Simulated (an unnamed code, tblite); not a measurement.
Cost and result up the ladder for SnHMe2I (C₂H₇ISn) (11 atoms). The state is a singlet with charge 0. Geometry: r2SCAN-D4/def2-SVP.

```xyz
11

Sn   -0.235    0.709    0.020
H    -1.532    1.710   -0.500
C     0.873   -0.117   -1.630
H     0.218   -0.762   -2.234
H     1.714   -0.710   -1.243
H     1.263    0.696   -2.258
C    -0.867   -0.778    1.440
H    -1.351   -0.290    2.298
H     0.009   -1.341    1.792
H    -1.579   -1.470    0.965
I     1.486    2.352    1.350
```

The unnamed code on 4 threads of Intel Xeon on a shared host; xTB runs through tblite. Times are rough, summed over both states, and most runs start from the orbitals of an earlier one. ωB97X-V/def2-TZVP serves as the yardstick here, not as an exact answer. The other state is a doublet.

In the def2 sets I, Sn take a core potential; there is no spin–orbit coupling. The xTB rows come from tblite. HOMO above LUMO, or a gap near zero within one spin, warns that the state may not be the lowest or that an electron is smeared out.

Raw xTB energies of ions are shifted by several eV.

```csv
level,functions,vertical IE (eV),difference from ωB97X-V/def2-TZVP (eV),remarks
PBE0-D4/def2-TZVP (with forces),204,9.16,-0.16,–
PBE-D4/def2-TZVP,204,8.89,-0.42,gap within one spin near zero (+1 doublet)
ωB97X-V/def2-TZVP,204,9.32,0.00,–
GFN1-xTB,40,14.20,4.88,–
GFN2-xTB,33,13.81,4.49,–
```

Q: Estimate how long each takes.

A: PBE-D4/def2-TZVP 31 s; PBE0-D4/def2-TZVP (with forces) 60 s; ωB97X-V/def2-TZVP 98 s. On shared hardware such times vary by a factor of up to 3.
